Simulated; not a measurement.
Species: Cd. Configuration: [Kr] 4d10 5s2. Method: scalar-relativistic Kohn-Sham, exchange-only LDA, spin-polarised, spherical densities, finite nucleus; Fermi nuclear charge, rms radius 4.6087 fm; computed with a radial shooting solver on a logarithmic mesh with Libxc functionals.

Normalised radial functions P(r) = r R(r), r in bohr:

```
   r/bohr * 4d, o 5p (the largest magnitude, 0.937, reaches the edge; | marks zero, & curves that meet)
 0.001045                             &
 0.001427                             &
 0.001934                             &
 0.002642                             &
 0.003609                             &
 0.004931                             &
 0.006683                             &
  0.00913                             &
  0.01247                             &
  0.01704                             *o
  0.02309                             *o
  0.03155                             |&
   0.0431                             |*o
  0.05841                             | o*
   0.0798                             | o  *
    0.109                             |o      *
   0.1489                            o|           *
   0.2019                           o |             *
   0.2758                          o  |           *
   0.3767                            o|   *
   0.5147                    *        | o
   0.6975       *                     |    o
   0.9529  *                          |  o
    1.302     *                      o|
    1.779             *        o      |
     2.41                  o *        |
    3.293                o        *   |
    4.499                 o          *|
    6.097                   o         *
    8.329                       o     *
    11.38                          o  *
    15.55                            o*
```

4d: eigenvalue -10.550 eV, 1 radial node at r = 0.416 bohr, <r> = 1.30 bohr, 90 % of the charge inside 2.09 bohr. 5p (empty): eigenvalue -0.607 eV, 3 radial nodes at r = 0.135, 0.420, 1.20 bohr, <r> = 4.97 bohr, 90 % of the charge inside 8.20 bohr.

The calculation behind this took 4.2 s of wall time on one thread (processor not recorded).
